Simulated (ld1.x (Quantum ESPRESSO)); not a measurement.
**Transferability test, TM potential for radium (Ra)**

ld1.x (Quantum ESPRESSO) 7.5 input, shortened:

```
&input
   title='Ra', zed=88., rel=2, dft='PBE', iswitch=3,
   config='[Rn] 6d0 7s2 7p0', rel_dist='average'
 /
 &inputp
   pseudotype=2, tm=.true., lloc=0,
   nlcc=.false.
 /
3
7P  2  1   0.00   0.00  3.40  3.40  0.0
6D  3  2   0.00   0.00  3.45  3.45  0.0
7S  1  0   2.00   0.00  4.15  4.15  0.0
 &test
   configts(1)='6d0 7s2 7p0'
 /
```

Open shells are filled in proportion to 2j + 1 (rel_dist='average').

Energies are relative to the spin-unpolarised reference configuration 6d0 7s2 7p0; without spin polarisation the order of configurations can differ from experiment. The frozen-core shift is the all-electron ΔE with the core orbitals held at their reference shape minus the fully relaxed ΔE.

| valence configuration | charge | ΔE all-electron (eV) | error AE − PS (meV) | frozen-core shift (meV) |
| --- | --- | --- | --- | --- |
| 6d0 7s1 7p0 | +1 | 5.442 | +11 | +21 |
| 6d0 7s1.5 7p0 | +0.5 | 2.168 | +0.1 | +3.6 |
| 6d0 7s1 7p1 | 0 | 2.302 | +115 | +11 |
| 6d0.5 7s1.5 7p0 | 0 | 0.989 | +32 | +1.4 |
| 6d1 7s0 7p0 | +1 | 7.085 | +176 | +7.0 |
| 6d0 7s0 7p1 | +1 | 8.439 | +362 | +71 |
| 6d0 7s0 7p2 | 0 | 4.724 | +405 | +49 |

Levels in the configuration 6d0 7s1.5 7p0:

```csv
level,all-electron (eV),pseudo (eV)
7s j=1/2,-5.419,-5.415
```

Note: ghost states, extra bound levels that the all-electron valence spectrum of the same l lacks: p1/2 at -35.1 eV, p3/2 at -17.7 eV. A true bound ghost makes a file unfit for plane-wave use.

Cost: the run behind this took 4.8 s on one thread (processor not recorded).
